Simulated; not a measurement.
Am22+, configuration [Xe] 4f14 5d5 (the NIST ground configuration).

All-electron calculation, scalar-relativistic Kohn-Sham, SCAN, spin-polarised, spherical densities, finite nucleus; open shells are filled with parallel spins first (spin-orbit coupling, left out, can overturn this in heavy ions); meta-GGA in the generalised Kohn-Sham scheme; Fermi nuclear charge, rms radius 5.9048 fm. Program: a radial shooting solver on a logarithmic mesh with Libxc functionals.

Energy parts (hartree):
| part | energy |
|---|---|
| total | -30198.6487 |
| kinetic | 35992.4303 |
| electron-nucleus | -75481.9664 |
| Hartree | 9772.8371 |
| exchange-correlation | -481.9497 |

Orbitals (lengths in bohr, moments of r in powers of bohr; <r^-3> diverges for s and p1/2; r(max) is where P^2 peaks):
orbital  occ.  eigenvalue (hartree)  <r^-3>      <r^2>  <1/r>    r(max)
1s up       1             -4632.281       -  0.0002390  130.0  0.007661
1s down     1             -4632.278       -  0.0002389  130.0  0.007661
2s up       1             -893.7221       -   0.003550  30.70   0.04592
2s down     1             -893.6834       -   0.003550  30.70   0.04592
2p up       3             -737.5977   54550   0.003230  25.17   0.03961
2p down     3             -737.5572   54550   0.003230  25.18   0.03961
3s up       1             -242.5353       -    0.02271  11.29    0.1301
3s down     1             -242.5164       -    0.02271  11.29    0.1301
3p up       3             -199.3478   13430    0.02467  9.750    0.1337
3p down     3             -199.3236   13430    0.02466  9.750    0.1337
3d up       5             -163.5628    1445    0.02062  9.002    0.1096
3d down     5             -163.5223    1445    0.02062  9.002    0.1096
4s up       1             -76.79411       -     0.1035  4.948    0.2891
4s down     1             -76.72749       -     0.1036  4.944    0.2893
4p up       3             -62.59405    3623     0.1214  4.330    0.3100
4p down     3             -62.53439    3619     0.1213  4.329    0.3102
4d up       5             -48.88329   359.9     0.1315  3.915    0.3124
4d down     5             -48.81016   359.9     0.1311  3.917    0.3126
4f up       7             -34.67872   82.11     0.1263  3.583    0.2693
4f down     7             -34.59918   82.31     0.1257  3.587    0.2694
5s up       1             -30.68561       -     0.4120  2.319    0.5892
5s down     1             -30.34249       -     0.4093  2.332    0.5866
5p up       3             -25.94010   995.6     0.4990  2.049    0.6479
5p down     3             -25.56594    1006     0.4964  2.057    0.6467
5d up       5             -20.90374   93.88     0.6052  1.817    0.7066

The highest occupied level is 5d up at -568.82 eV. For comparison, the ionisation energy in NIST's Atomic Spectra Database is 571 eV (theoretical). In exact Kohn-Sham theory the highest level is minus the ionisation energy; the functional's error, spin-orbit coupling or QED terms that a run lacks, the filling of open shells and the uncertainty of a tabulated value can all part the two. The spin density at the nucleus is -92.9 e/bohr^3 (1s -7.5, 2s -10.2, 3s 0.0, 4s 66.4, 5s -141.7). The density falls to 0.001 e/bohr^3 at r = 1.68 bohr. Summed over all electrons, <r^2> = 11.27 bohr^2, which gives a Langevin (diamagnetic) susceptibility term of -8.93 x 10^-6 cm^3/mol. Spin moment in Bohr magnetons: 5.

Empty levels of this run are not shown, since the potential may be unsettled where no density lies.

The run behind this took 0.27 s (wall time) on one thread (processor not recorded).
